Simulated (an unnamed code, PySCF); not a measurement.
Breaking the Ge1–H2 bond in ClGeH (SMILES [Cl][GeH]) (multiplicity 1 held, fragments rigid). Energies count from the point at 1.606 Å.
Geometry at that point (charge 0, multiplicity 1):
```xyz
3

Ge     0.529    -0.162     0.505
H      1.620    -0.383    -0.652
Cl    -1.090     0.328    -0.912
```

Restricted levels (R-, RO-) in cc, def2 and unpolarised 6-31G sets keep to the state of the molecule at rest. U- levels take the lowest unrestricted solution at each point, which mixes spins at long bonds. Active spaces are followed from a long bond inwards. Levels need not reach the same state.

Frozen-core correlation. Filled d and f shells under p-block atoms count as core. Rows in 3-21G, LANL2DZ carry no dispersion term and start afresh at each structure; the Pople sets are all-electron and without relativity. LANL2DZ brings its own core potentials from Na on.

Codes used: unnamed code (Gaussian basis) for Hartree–Fock, density functionals and correlated methods; PySCF for 3-21G rows, LANL2DZ rows. Each number belongs to the level named beside it.

```tsv
level	energy at R = 5.138 Å (eV)
R-HF/3-21G	6.586
U-HF/LANL2DZ	1.996
R-PBE/def2-TZVPP	3.947
R-B3LYP/def2-TZVPP	4.365
R-MP2/def2-TZVPP	4.268
R-CCSD/def2-TZVPP	3.464
SC-NEVPT2 on CASSCF(2,2)/def2-TZVPP	(withheld)
FIC-NEVPT4(SD) on CASSCF(2,2)/def2-TZVPP	2.974
FIC-MRCISD+Q on CASSCF(2,2)/def2-TZVPP	3.022
```

At this long bond R-CCSD, built on a closed-shell determinant, ends too high (as do the other R- rows): its 3.464 eV reflects a failure of the method and is not the bond's true energy.

What belongs in the gaps?


- SC-NEVPT2 on CASSCF(2,2)/def2-TZVPP, energy at R = 5.138 Å (eV): 2.838

Doubts at one or more of the structures used: a restricted determinant that unrestricted orbitals would lower (R-HF/3-21G, R-PBE/def2-TZVPP, R-B3LYP/def2-TZVPP, R-MP2/def2-TZVPP, R-CCSD/def2-TZVPP); a spin-contaminated determinant (U-HF/LANL2DZ); other coupled-cluster roots lie near (R-CCSD/def2-TZVPP); T1 above 0.05 (R-CCSD/def2-TZVPP).

The unnamed code is a program for electronic structure.
